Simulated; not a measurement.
## Energy profile

The step: C₂H₆BF ([CH3][B]([CH3])[F]) → CH₂BF ([CH2][B][F]) + CH₄; bonds formed: C2–H4; bonds broken: B1–C2, C3–H4 (atoms numbered as in the saddle structure below).

| atom | x (Å) | y (Å) | z (Å) |
| --- | --- | --- | --- |
| B1 | -0.5470 | 0.3183 | -0.3671 |
| C2 | 0.9023 | 0.5579 | 0.6168 |
| C3 | -0.8080 | -1.0236 | -0.7982 |
| H4 | -0.1717 | -0.2845 | 0.7210 |
| F5 | -1.2417 | 1.4679 | -0.4154 |
| H6 | 1.6389 | -0.2421 | 0.6652 |
| H7 | 1.2690 | 1.3223 | -0.0744 |
| H8 | 0.7672 | 1.0364 | 1.5868 |
| H9 | -1.7171 | -1.3324 | -1.3066 |
| H10 | -0.0917 | -1.8204 | -0.6282 |

Electronic energies by CCSD(T) at an estimated basis limit (MP2 extrapolated from triple and quadruple zeta, plus CCSD(T) − MP2 in triple zeta), on PBE0-D4/def2-TZVP structures; C$_{2}$H$_{6}$BF, singlet; no counterpoise correction. Computed with an electronic-structure code (basis: def2-TZVPP and def2-QZVPP); correlated methods freeze the cores. Extrapolation: Hartree–Fock as exp(−7.88 √X), correlation as X^−2.97.

(1) Give the profile in kcal/mol, counted from the start structure. (To be estimated.)

No T1 diagnostic of these runs exceeds 0.014.

Answers

(1) Computed:
| point | kcal/mol |
| --- | --- |
| start structure | 0.00 |
| saddle | 77.20 |
| end structure | 56.71 |
| separated: CH$_{2}$BF (linked as [CH2][B][F]; B1, C3, F5, H9, H10; singlet) + CH$_{4}$ (C2, H4, H6, H7, H8; singlet) | 58.11 |

For scale, one of the runs: CCSD(T)/def2-TZVPP, 208 basis functions, launched by `dft run in.yaml --threads 4 --pin off --events-out ev --progress --plain --max-ram 9574MiB`. Time: 48 s of wall clock on 4 CPU threads of an Arm Neoverse V1; the host was shared. Peak host memory: 3 GiB.
